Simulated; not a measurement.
`BO[SiH2]C` + `O=C[SeH]` → `C[SiH2][Se]C=O` + `BO`  (ligand exchange at the Si–O bond)

Gas-phase electronic energies from the program, PBE0-D4/def2-TZVP geometries. CCSD(T)/CBS adds triple-zeta CCSD(T) − MP2 to the extrapolated MP2 energy (def2 sets, frozen cores). This one scheme is used for every species. For Se outer-core shells are correlated without core-valence functions, which leaves a few kJ/mol of doubt a bond. Scalar relativity is left out up to krypton. Each species was taken in one conformer, which may not be the lowest.

`BO[SiH2]C`:

Cartesian coordinates in Å:
```
B 1.759 -1.372 0.363
O 0.815 -0.780 -0.390
Si -0.736 -0.278 -0.060
C -0.851 1.548 -0.368
H 1.534 -1.635 1.518
H 2.815 -1.622 -0.146
H -1.634 -1.031 -0.971
H -1.064 -0.613 1.351
H -1.874 1.897 -0.201
H -0.190 2.101 0.303
H -0.574 1.786 -1.398
```

`O=C[SeH]`:

Z-matrix (Å, degrees):
```
C
O 1 1.189
Se 1 1.928 2 123.0
H 1 1.105 2 124.0 3 -180.0
H 3 1.469 1 93.4 2 179.9
```

`C[SiH2][Se]C=O`:

```xyz
11

C    -0.745   -0.878    1.559
Si   -0.399   -0.723   -0.265
Se   -0.690    1.425   -1.009
C     1.175    1.794   -1.410
O     1.549    2.845   -1.816
H    -0.608   -1.913    1.884
H    -1.772   -0.583    1.784
H    -0.073   -0.240    2.136
H    -1.293   -1.609   -1.050
H     1.021   -1.045   -0.584
H     1.835    0.926   -1.228
```

`BO`:

```xyz
5

B     0.148    0.033   -0.393
O    -0.515   -0.540    0.631
H     0.154   -0.560   -1.431
H     0.702    1.090   -0.249
H    -0.489   -0.024    1.441
```

```json
{"level": "SCS-MP2/def2-TZVPP", "ΔE (eV)": "0.32"}
{"level": "MP2/CBS(def2)", "ΔE (eV)": "0.19"}
```

Problem. What does CCSD(T)/CBS give? (An estimate is asked.)

Solution. The calculation gave: +0.24 eV. The listed levels differ from it by 0.08, -0.05 eV.

Largest T1 diagnostic among the species: 0.015.

From PBE to PBE0 (25 % exact exchange), in def2-TZVPP and without D4, ΔE moves by +0.05 eV. In def2-TZVPP, CCSD(T) changes the Hartree–Fock value by −0.24 eV (the triples alone add −0.05 eV) and MP2 changes it by −0.28 eV.

CCSD(T)/CBS has its own doubt, a few kJ/mol and more with outer-core shells, so smaller differences from it don't rank the levels.

Wall-clock times of runs on species here (5 to 11 atoms): PBE0-D4/def2-TZVPP single point (4 runs), 0.65 to 4.2 s each on 2 to 4 threads; PBE0-D4/def2-TZVP relaxation (4 runs), 3.9 to 36 s each on 2 to 4 threads; PBE0-D4/def2-TZVP vibrational analysis (3 runs), 13 to 69 s each on 2 threads; CCSD(T)/def2-TZVPP single point (4 runs), 2.5 s to 5.9 min each on 2 to 4 threads. They ran on various AMD EPYC and Arm Neoverse processors (where recorded). Some hosts were shared, so the times are rough. The program was a development build.
